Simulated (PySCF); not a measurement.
Compound: C5H11ClSi.
Geometry (GFN2-xTB, Å), atoms numbered from 1 in this order:
```
atom  x, y, z in Å
C1     2.784    1.122    0.259
C2     2.098    0.158    0.853
Si3    1.167   -1.219   -0.038
Cl4    1.609   -2.981    0.876
C5    -0.708   -0.920    0.112
C6    -1.168    0.391   -0.523
C7    -2.665    0.610   -0.337
H8     3.288    1.900    0.813
H9     2.875    1.175   -0.813
H10    2.050    0.160    1.937
H11    1.586   -1.326   -1.437
H12   -1.256   -1.746   -0.348
H13   -0.995   -0.916    1.166
H14   -0.933    0.381   -1.589
H15   -0.620    1.224   -0.077
H16   -2.913    0.650    0.722
H17   -2.978    1.545   -0.797
H18   -3.228   -0.203   -0.790
```

Computed at PBE0/pcSseg-1 (PySCF, non-relativistic), with Q(35Cl) = −0.0817 b: Cl4, 35Cl (I = 3/2): χzz = -39.50 MHz, η = 0.024.

Q: Find the zero-field quadrupole resonance frequencies of 35Cl at Cl4.

A: From ν = (|χ|/2)√(1 + η²/3): ν = 19.75 MHz (silicon-bound chlorine). For 37Cl the ratio of quadrupole moments, 0.7881, gives 15.57 MHz.

Q: Apply the simplest Townes–Dailey estimate (no s hybridisation, no π bonding), ionic character = 1 − χzz/χ0, where χ0 is the coupling for one missing p electron along the bond: −109.74 MHz for 35Cl.

A: Cl4 on Si3: 1 − (-39.50)/(-109.74) = 0.64. In this model a purely covalent bond gives χ0 and a free halide ion gives zero; s hybridisation or π bonding, where present, is counted here as ionic character.

In a crystal, neighbours and librations shift these lines. One conformer (not necessarily the lowest) at the GFN2-xTB geometry, without solvent, vibrations or thermal averaging. GFN2-xTB bond lengths can be off by several hundredths of an ångström, more for odd bonds, and the gradients follow them. With so small a basis the couplings can be 20 % off.

These values come from a run that also computed NMR shieldings. On an Arm Neoverse N1 with one thread, no GPU, shared host with 64 logical CPUs at a one-minute load of 45, this took 48 s and 0.84 GiB of memory at its peak.
